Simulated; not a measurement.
Values are calculated unless marked as measured or tabulated.
All-electron atom: Pa I in [Rn] 5f2 6d1 7s2.

Code: a radial shooting solver on a logarithmic mesh with Libxc functionals. Model: scalar-relativistic Kohn-Sham, r2SCAN, spin-polarised, spherical densities, finite nucleus; open shells are filled with parallel spins first (spin-orbit coupling, left out, can overturn this in heavy ions); meta-GGA in the generalised Kohn-Sham scheme; Fermi nuclear charge, rms radius 5.6995 fm; hard spherical wall at 1.5 bohr.

Energy parts (eV):
part                       energy
total                  -736628.75
kinetic                 876163.24
electron-nucleus      -1893957.19
Hartree                 294151.79
exchange-correlation    -12986.58

Orbitals (lengths in bohr, moments of r in powers of bohr):
| orbital | occ. | eigenvalue (eV) | <r^4> | <r> |
|---|---|---|---|---|
| 1s down | 1 | -112749.9 | 2.079e-07 | 0.01388 |
| 1s up | 1 | -112749.9 | 2.079e-07 | 0.01388 |
| 2s up | 1 | -20825.86 | 0.00002864 | 0.05827 |
| 2s down | 1 | -20825.36 | 0.00002864 | 0.05827 |
| 2p up | 3 | -17330.59 | 0.00002581 | 0.05414 |
| 2p down | 3 | -17330.17 | 0.00002581 | 0.05414 |
| 3s up | 1 | -5077.341 | 0.001012 | 0.1503 |
| 3s down | 1 | -5076.607 | 0.001012 | 0.1503 |
| 3p up | 3 | -4101.277 | 0.001201 | 0.1544 |
| 3p down | 3 | -4100.485 | 0.001201 | 0.1544 |
| 3d up | 5 | -3234.064 | 0.0009309 | 0.1405 |
| 3d down | 5 | -3233.251 | 0.0009306 | 0.1405 |
| 4s up | 1 | -1131.947 | 0.02104 | 0.3275 |
| 4s down | 1 | -1131.315 | 0.02105 | 0.3276 |
| 4p up | 3 | -813.9401 | 0.02948 | 0.3531 |
| 4p down | 3 | -813.4588 | 0.02947 | 0.3532 |
| 4d up | 5 | -486.0064 | 0.03865 | 0.3693 |
| 4d down | 5 | -485.3945 | 0.03859 | 0.3693 |
| 4f up | 7 | -136.2835 | 0.05151 | 0.3745 |
| 4f down | 7 | -135.3517 | 0.05122 | 0.3743 |
| 5s up | 1 | -121.5012 | 0.4177 | 0.7079 |
| 5s down | 1 | -119.0308 | 0.4157 | 0.7069 |
| 5p up | 3 | -30.2588 | 0.5923 | 0.7809 |
| 5p down | 3 | -27.5032 | 0.5899 | 0.7800 |
| 5d up | 5 | 74.7809 | 0.7949 | 0.8497 |
| 5d down | 5 | 77.7262 | 0.7922 | 0.8488 |
| 5f up | 2 | 190.4295 | 0.9884 | 0.9005 |
| 5f down | 0 | 193.4937 | 0.9858 | 0.8998 |
| 6s up | 1 | 196.5411 | 1.282 | 0.9430 |
| 6s down | 1 | 199.5930 | 1.283 | 0.9431 |
| 6p up | 3 | 272.6134 | 1.278 | 0.9250 |
| 6p down | 3 | 275.6899 | 1.281 | 0.9255 |
| 6d up | 1 | 371.0890 | 1.220 | 0.8926 |
| 6d down | 0 | 374.0359 | 1.224 | 0.8935 |
| 6f up | 0 | 482.3324 | 1.109 | 0.8460 |
| 6f down | 0 | 485.0070 | 1.113 | 0.8469 |
| 7s up | 1 | 650.9668 | 1.247 | 0.8888 |
| 7s down | 1 | 652.1933 | 1.249 | 0.8896 |
| 7p up | 0 | 745.5638 | 1.222 | 0.8770 |
| 7p down | 0 | 746.7494 | 1.222 | 0.8769 |
| 7d up | 0 | 846.3594 | 1.175 | 0.8557 |
| 7d down | 0 | 847.6466 | 1.173 | 0.8552 |

The highest occupied level is 7s down at 652.19 eV. The configuration is held as typed, so some empty levels lie below it. The pressure on the wall is 349000 GPa. The density falls to 0.001 e/bohr^3 at r = 1.49 bohr.

The calculation behind this needed 0.37 s on one thread (processor not recorded).
